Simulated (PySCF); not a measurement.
C4H12GeSi.
Z-matrix (Å and degrees, PBE0-D3(BJ)/def2-SVP geometry), rows numbered from 1:
```
Si
C   1  1.8795
Ge  2  1.9619  1  114.21
C   3  1.9388  2  110.48  1    50.68
C   4  1.5080  3  119.59  2   -84.47
C   5  1.4946  4   60.22  3  -110.23
H   1  1.4969  2  110.63  3    52.02
H   1  1.4972  2  111.17  3   172.01
H   1  1.4950  2  110.71  3   -67.90
H   2  1.1025  1  109.49  3  -121.88
H   2  1.1028  1  108.96  3   121.52
H   3  1.5459  2  109.29  1   -66.96
H   3  1.5446  2  109.63  1   173.71
H   4  1.0957  3  114.77  2    59.51
H   5  1.0950  4  118.55  6   107.88
H   5  1.0935  4  117.85  6  -108.59
H   6  1.0947  4  118.52  5  -108.01
H   6  1.0935  4  117.77  5   108.38
```

Computed at PBE0/pcSseg-1 (PySCF, non-relativistic), with Q(73Ge) = −0.196 b: Ge3, 73Ge (I = 9/2): χzz = 9.164 MHz, η = 0.548.

Q: Where would the pure quadrupole (NQR) lines of 73Ge at Ge3 fall for the rigid, isolated species?

A: From the eigenvalues of H = χ/[4I(2I − 1)] × [3Iz² − I(I + 1) + η(Ix² − Iy²)], steps between neighbouring levels, labelled as for η = 0: ±1/2↔±3/2 0.910 MHz, ±3/2↔±5/2 0.721 MHz, ±5/2↔±7/2 1.076 MHz, ±7/2↔±9/2 1.490 MHz (germanium bonded to 2 C and 2 H).

In a crystal, neighbours and librations shift these lines. The calculation is non-relativistic, for germanium too. These gradients aren't converged with respect to the basis.

The run behind these numbers computed NMR shieldings as well. Time: 43 s (grids of density and orbitals included); peak memory 1.1 GiB. Hardware: one thread of an Arm Neoverse V2 (shared host).

One conformer stands for the species.
